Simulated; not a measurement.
All-electron atom: Lr5+ in [Rn] 5f12 (the NIST ground configuration). Calculated with a radial shooting solver on a logarithmic mesh with Libxc functionals: non-relativistic Kohn-Sham, LDA (Slater exchange, Perdew-Wang correlation), spin-polarised, spherical densities, point nucleus; open shells are filled with parallel spins first (spin-orbit coupling, left out, can overturn this in heavy ions); relativity is left out, which matters for an element this heavy.

Radial electron density D(r) = 4 pi r^2 rho(r):

```
   r/bohr * D(r) (the largest magnitude, 196, reaches the edge; | marks zero)
 0.001569 |    *
 0.001812 |     *
 0.002093 |       *
 0.002417 |         *
 0.002791 |           *
 0.003223 |              *
 0.003752 |                 *
 0.004334 |                     *
 0.005005 |                        *
  0.00578 |                            *
 0.006675 |                               *
 0.007771 |                                  *
 0.008975 |                                    *
  0.01036 |                                     *
  0.01197 |                                     *
  0.01382 |                                    *
  0.01609 |                                   *
  0.01859 |                                  *
  0.02146 |                                   *
  0.02479 |                                      *
  0.02863 |                                          *
  0.03333 |                                                *
  0.03849 |                                                    *
  0.04445 |                                                      *
  0.05134 |                                                     *
  0.05929 |                                                  *
  0.06847 |                                               *
  0.07971 |                                                *
  0.09206 |                                                   *
   0.1063 |                                                      *
   0.1228 |                                                     *
   0.1418 |                                                *
   0.1651 |                                        *
   0.1906 |                                      *
   0.2202 |                                        *
   0.2543 |                                          *
   0.2937 |                                      *
   0.3419 |                            *
   0.3948 |                   *
    0.456 |               *
   0.5266 |               *
   0.6081 |                *
    0.708 |              *
   0.8176 |          *
   0.9443 |       *
    1.091 |     *
    1.259 |   *
    1.454 |  *
    1.693 | *
    1.956 |*
    2.258 *
    2.608 *
    3.012 *
    3.507 *
     4.05 *
    4.677 *
```

D(r) has 5 maxima, at r = 0.0110, 0.0452, 0.112, 0.254, 0.598 bohr, and minima at 0.0184, 0.0730, 0.191, 0.482 bohr, inside which lie 1.89, 11.34, 31.38, 62.11 electrons.

Cost: the run behind this took 0.24 s on one thread of Arm Neoverse V2. The host was shared with other jobs, which can slow a run.
